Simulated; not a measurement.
The gradient vanishes at this geometry of Sn2H4 (point group Cs).

```xyz
6

Sn    -0.1912     0.0000    -0.6465
Sn    -0.5036     0.0000     2.2244
H      1.4061     0.0000    -1.3059
H     -0.9940     1.3703    -1.3424
H     -0.9940    -1.3703    -1.3424
H      1.2768     0.0000     2.4126
```
Charge 0, spin multiplicity 1.

Question: Minimum or saddle, according to PBE-D3(BJ)/def2-TZVP with def2 ECPs, restricted?

Answer: First-order saddle, 85i cm⁻¹. Modes (cm⁻¹): 85i, 152, 244, 282, 490, 641, 698, 700, 1660, 1802, 1813, 1833. The lowest imaginary mode moves mainly H6, H4, H5. Stepping along it and relaxing lowers the energy by 1.13 kJ/mol: the network is kept, and the end is three-dimensional, 5 bonds (1 Sn with 2 neighbours, 1 Sn with 4 neighbours), SMILES [SnH][SnH3] (that point against this one: another conformation, H–Sn–Sn–H torsions 59/180° against 0/123°), and the point group is then Cs (minimum). The finite-difference Hessian keeps the D3 coordination weights fixed. Another start of this set ends 23.51 kJ/mol lower than the final point (three-dimensional, 7 bonds (2 H with 2 neighbours, 2 Sn with 4 neighbours); C2v). Spin–orbit coupling is left out, which matters for heavy atoms.
